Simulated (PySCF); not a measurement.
## Relativistic terms along the 2-electron series

Hartree-Fock calculated with PySCF 2.14 for the closed shells 1s1/2, each ion in its own even-tempered s, p basis with a Gaussian nucleus. DC is four-component Dirac-Coulomb; Gaunt and Breit enter at first order (for levels, after relaxing the spinors in their mean field); X2C-1e keeps the bare 1/r₁₂; QED is absent.

| ion | E(DC) (hartree) | DC − non-relativistic (hartree) | X2C-1e − DC (hartree) | Gaunt (hartree) | Breit (hartree) |
| --- | --- | --- | --- | --- | --- |
| Al¹¹⁺ | -161.341 | -0.3557 | 0.01355 | 0.02724 | 0.02724 |
| Cr²²⁺ | -565.421 | -4.316 | 0.08807 | 0.1785 | 0.1785 |
| Br³³⁺ | -1223.325 | -20.11 | 0.2777 | 0.5665 | 0.5665 |
| Ag⁴⁵⁺ | -2247.352 | -67.68 | 0.6873 | 1.405 | 1.405 |
| Ce⁵⁶⁺ | -3490.670 | -163.0 | 1.333 | 2.705 | 2.705 |
| Hg⁷⁸⁺ | -7002.419 | -652.9 | 3.924 | 7.578 | 7.578 |
| Cm⁹⁴⁺ | -10658.941 | -1504 | 7.884 | 14.03 | 14.03 |
| Bh¹⁰⁵⁺ | -13931.696 | -2552 | 12.75 | 20.69 | 20.69 |

Q: Estimate the missing row, Tm⁶⁷⁺.

A: The calculation gives E(DC) (hartree) -5059.351; DC − non-relativistic (hartree) -341.7; X2C-1e − DC (hartree) 2.352; Gaunt (hartree) 4.691; Breit (hartree) 4.691.

Q: With what power of Z does each term grow between Z = 24 and Z = 107?

A: DC − non-relativistic: 4.27; X2C-1e − DC: 3.33; Gaunt: 3.18; Breit: 3.18. One-electron relativistic terms scale as Z⁴α² at low Z and faster as Zα grows; two-electron ones (picture change, Gaunt, Breit) as Z³α².

Time and hardware: 9 timed runs behind this took 25 to 66 s of wall time each (median 38 s), on one thread of various AMD EPYC, Arm Neoverse and Intel Xeon processors. The hosts were shared with other jobs, which can slow a run.
